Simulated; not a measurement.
Isolated molecules relaxed with PBE0-D4/def2-TZVP; ΔE leaves out vibrations. CBS: MP2 limit from def2 TZ/QZ plus the TZ coupled-cluster correction, frozen cores. Functionals use def2-TZVPP. B3LYP here is the variant with VWN-RPA as its local correlation; programs differ in this. For Br, Ga outer-core shells are correlated without core-valence functions, which leaves a few kJ/mol of doubt a bond. Scalar relativity is left out up to krypton.

Consider the redistribution: `[F][Ga]([Br])[Br]` + `S=C1C[SiH2]1` → `[Br][GaH][Br]` + `FC1[SiH2]C1=S`.

Task: Is it downhill or uphill in electronic energy at CCSD(T)/CBS, and by how much? (Best estimate.)

Result: the program gave: Uphill: ΔE = +43.2 kcal/mol.

Task: What do these levels give: revPBE-D4, B3LYP-D4, r2SCAN, MP2/def2-SVP, CCSD(T)/def2-TZVPP, SCS-MP2/def2-QZVPP? (Estimate.)

Result: Computed: revPBE-D4 37.4, B3LYP-D4 40.0, r2SCAN 40.0, MP2/def2-SVP 46.6, CCSD(T)/def2-TZVPP 43.8, SCS-MP2/def2-QZVPP 45.5 kcal/mol.

Largest T1 diagnostic among the species: 0.017.

From r2SCAN to r2SCAN0 (25 % exact exchange), in def2-TZVPP and without D4, ΔE moves by +1.3 kcal/mol. Leaving LDA and LC-ωPBE aside and taking each functional with its dispersion term where it has one, the values, not all of them listed here, spread over 6.0 kcal/mol, from PBE-D4 to PBE-QIDH. LDA lies −2.6 kcal/mol from PBE without D4.

Wall-clock times of runs on species here (4 to 8 atoms): revPBE-D4/def2-TZVPP single point (4 runs), 1.4 to 8.5 s each; PBE0-D4/def2-TZVP vibrational analysis (4 runs), 53 s to 8.4 min each. They ran on 2 to 4 threads of various AMD EPYC and Arm Neoverse processors (where recorded). Some hosts were shared, so the times are rough. The program was a development build.
